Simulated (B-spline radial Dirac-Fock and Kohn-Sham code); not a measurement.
# Photoelectron lines of Sg at 6080 eV

System: atomic seaborgium in the configuration [Rn] 5f14 6d4 7s2 (predicted ground configuration).

These are calculated numbers from a radial atomic solver; the model is a relativistic central-field model (Hartree-Slater potential of the initial state, Latter tail, multipole expansion of the photon field, Dirac-Fock thresholds). The asymmetry parameter β is from the dipole term alone. Kinetic energies are from the vacuum level. Open shells are spread statistically over j, without multiplet splitting.

```
subshell  electrons  binding (eV)  kinetic (eV)  σ (kb)     β
   3d3/2          4        5641.5         438.5    91.1  0.41
   3d5/2          6        5299.9         780.1       ?     ?
      4s          2        2451.1        3628.9    4.38  1.41
   4p1/2          2        2225.5        3854.5    5.41  1.57
   4p3/2          4        1694.7        4385.3    15.7  1.50
   4d3/2          4        1345.2        4734.8    17.1  1.33
   4d5/2          6        1254.6        4825.4    22.7  1.38
   4f5/2          6         793.6        5286.4    8.76  1.07
   4f7/2          8         768.3        5311.7    10.6  1.03
      5s          2         607.9        5472.1    1.42  1.48
   5p1/2          2         510.0        5570.0    1.68  1.69
   5p3/2          4         367.9        5712.1    4.30  1.60
   5d3/2          4         224.0        5856.0    3.86  1.42
   5d5/2          6         202.9        5877.1    5.01  1.42
   5f5/2          6         36.54        6043.5    1.36  1.08
   5f7/2          8         32.93        6047.1    1.61  1.03
      6s          2         100.7        5979.3   0.323  1.50
   6p1/2          2         66.79        6013.2   0.333  1.71
   6p3/2          4         40.82        6039.2   0.713  1.62
   6d3/2        1.6          6.96        6073.0   0.122  1.43
   6d5/2        2.4          5.86        6074.1   0.139  1.42
      7s          2          8.15        6071.9  0.0339  1.50
```

Q: What are σ and β for 3d5/2?

A: σ = 121 kb, the largest of all subshells and 38 % of the total, and β = 0.81.

Run: 16 s of CPU time on 1 thread of Neoverse-N1 (shared host), peak memory 0.56 GiB.
